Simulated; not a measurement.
Isolated molecules relaxed with PBE0-D4/def2-TZVP; ΔE leaves out vibrations. CCSD(T)/CBS is the MP2 limit (def2-TZVPP, def2-QZVPP) plus CCSD(T) − MP2 in def2-TZVPP, frozen cores. For Br outer-core shells are correlated without core-valence functions, which leaves a few kJ/mol of doubt a bond. Scalar relativity is left out up to krypton. One conformer a species, not always the lowest.

Reaction (redistribution): `C[SiH2][SiH](N)Cl` + `N[Si]Br` → `N[SiH2][SiH](N)Cl` + `C[Si]Br`

| level | ΔE (kJ/mol) |
| --- | --- |
| CCSD/def2-SVP | 82.8 |
| CCSD/def2-TZVPP | 77.7 |

Problem. What does CCSD(T)/CBS give? (Best estimate.)

Solution. Computed: +78.4 kJ/mol. The listed levels differ from it by 4.4, -0.7 kJ/mol.

Largest T1 diagnostic among the species: 0.011.

From BLYP to BHLYP (50 % exact exchange), in def2-TZVPP and without D4, ΔE moves by −3.3 kJ/mol. Leaving LDA and LC-ωPBE aside and taking each functional with its dispersion term where it has one, the values, not all of them listed here, spread over 5.7 kJ/mol, from BHLYP-D4 to r2SCAN-D4. In def2-TZVPP, CCSD(T) changes the Hartree–Fock value by +4.2 kJ/mol (the triples alone add +1.4 kJ/mol) and MP2 changes it by +6.3 kJ/mol.

CCSD(T)/CBS has its own doubt, a few kJ/mol and more with outer-core shells, so smaller differences from it don't rank the levels.

Wall times of runs on species here (5 to 13 atoms): LC-wPBE/def2-TZVPP single point (3 runs), 1.2 to 4.2 s each on 4 threads; PBE0-D4/def2-TZVP vibrational analysis (4 runs), 29 s to 3.4 min each on 2 to 4 threads. They ran on various AMD EPYC and Arm Neoverse processors (where recorded). Some hosts were shared, and the program was a development build.
